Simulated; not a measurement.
Exchange energies: the exact (Fock) value of the Kohn-Sham orbitals and density-functional approximations, as 100 (|E| - |E exact|)/|E exact|, negative where the magnitude is too small. Species: Ra2+ [Rn]; Ba2+ [Xe]; Cu [Ar] 3d10 4s1. Calculated with a radial shooting solver on a logarithmic mesh with Libxc functionals: non-relativistic Kohn-Sham, PBE, spin-polarised, spherical densities, point nucleus. Every spin shell is full or empty, so the densities are truly spherical. Functionals are evaluated on that one density, not self-consistently.

| functional | Ra2+ | Ba2+ | Cu |
|---|---|---|---|
| exact (hartree) | -401.108 | -188.849 | -65.5486 |
| LDA | -3.69 | -4.66 | -5.62 |
| PBEsol | -1.78 | -2.20 | -2.27 |
| RPBE | -0.28 | -0.26 | +0.37 |
| OPTX | +1.95 | +1.33 | +1.11 |
| WC | -0.64 | -0.83 | -0.60 |
| SOGGA | -1.78 | -2.21 | -2.29 |
| B86b | -0.05 | -0.03 | +0.58 |
| G96 | +0.43 | +0.35 | +0.77 |
| EV93 | -0.59 | -0.39 | +0.71 |
| APBE | +0.18 | +0.27 | +0.98 |
| TPSS | -0.49 | -0.34 | +0.47 |
| MS2 | -0.71 | -0.62 | +0.08 |
| Tao-Mo | -0.87 | -0.84 | -0.11 |
| MVS | +0.03 | +0.05 | +0.32 |

Cost: 3 timed runs behind this took 0.3 to 0.45 s of wall time each, on one thread (processor not recorded).
